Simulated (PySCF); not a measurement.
Spectroscopy problems

Fast rotation and ring inversion assumed for equivalent nuclei, one conformer, no solvent, no relativistic terms. Geometry: GFN2-xTB; J: B3LYP/pcJ-1 (spin–dipole term left out of most H,H and C,H couplings); PBE0/pcSseg-1 with gauge-including orbitals; PySCF 2.14.

Chemical shifts δ = σref − σ; $^{1}$H (σref 31.72), $^{13}$C (σref 186.93) vs TMS, all at this level. Multiplet labels drop J under 1 Hz and among equivalent protons, and merge close values. Unscaled 3J(H,H) run several per cent high. Where no couplings were computed, multiplicities follow the n + 1 count of equivalent neighbours, and m marks all less simple cases (inequivalent or close neighbours, rings, F or P nearby). Shifts are as computed. Against solution values, carbons near 30 ppm lie about +3 ppm off and those near 130 ppm about +5 ppm. Of 1211 compounds with measured shifts, 218 miss one by over three times the rms of a fit or turn the order of signals round; such compounds aren't used in these exercises. Across acyclic CH2–CH2 and CH–CH2 bonds, 3J(H,H) assumes equally populated rotamers. OH and NH positions are gas-phase values without hydrogen bonding to other molecules.

(1) C$_{3}$H$_{8}$O$_{2}$. $^{1}$H NMR (300 MHz, computed): δ 3.96 (t, J = 5.0 Hz, 2H), 3.58 (s, 3H), 3.42 (t, J = 5.0 Hz, 2H), 1.46 (br s, 1H). $^{13}$C{$^{1}$H} NMR (computed): δ 79.4, 66.9, 61.8. Identify the compound.

(2) C$_{6}$H$_{10}$O$_{3}$. $^{1}$H NMR (400 MHz, computed): δ 5.12 (m, 1H), 4.21 (q, 1H), 2.54 (br s, 1H), 1.31 (d, 3H), 0.94 (m, 1H), 0.81 (m, 1H), 0.72 (m, 1H), 0.72 (m, 1H). $^{13}$C{$^{1}$H} NMR (computed): δ 185.8 (C), 71.1 (CH), 51.0 (CH), 25.6 (CH3), 8.1 (CH2), 6.7 (CH2). What is it?

Results:

(1) SMILES COCCO. Rings plus π bonds: 0. 3 carbon signals for 3 carbons: no two carbons are equivalent. Carbon types of the structure: 2 × CH2, 1 × CH3, leaving 1 H on heteroatoms. δC 79.4, 66.9: sp3 CH2 bonded to O; deshielded by the electronegative neighbour. δC 61.8: methyl carbon bonded to O; the inductive effect lowers its shielding. δH 3.58: hydrogen on a methyl carbon bonded to O; its carbon carries O, an electronegative neighbour. δH 1.46: hydrogen on an alcohol oxygen; labile proton, position sensitive to the medium. The protons at 3.42 and 3.96 share a coupling of 5.0 Hz (vicinal).

This is the structure that produced the data.

(2) `C[C@H](O)C(=O)OC1CC1`. The formula gives 2 degrees of unsaturation (1 ring in the answer). 6 carbon signals for 6 carbons: no two carbons are equivalent. Carbon types of the structure: 1 × C, 2 × CH, 2 × CH2, 1 × CH3, leaving 1 H on heteroatoms. δC 185.8: ester carbonyl carbon; lone-pair donation from the attached heteroatom keeps it upfield of a ketone carbonyl. δC 71.1: sp3 CH bonded to O, α to a carbonyl; deshielded by the electronegative neighbour. δC 51.0, 8.1, 6.7: three-membered-ring carbon. δC 25.6: methyl carbon; a saturated carbon with 1 carbon neighbour and no heteroatom attached.

The shifts were computed for this structure.

Wall times: B3LYP/pcJ-1 indirect spin-spin coupling (13 atoms), 17 s; PBE0/pcSseg-1 NMR shielding (2 runs, 13 to 19 atoms), 7.8 s to 1.9 min each. They ran on one thread (processor not recorded). This isn't a like-for-like benchmark.
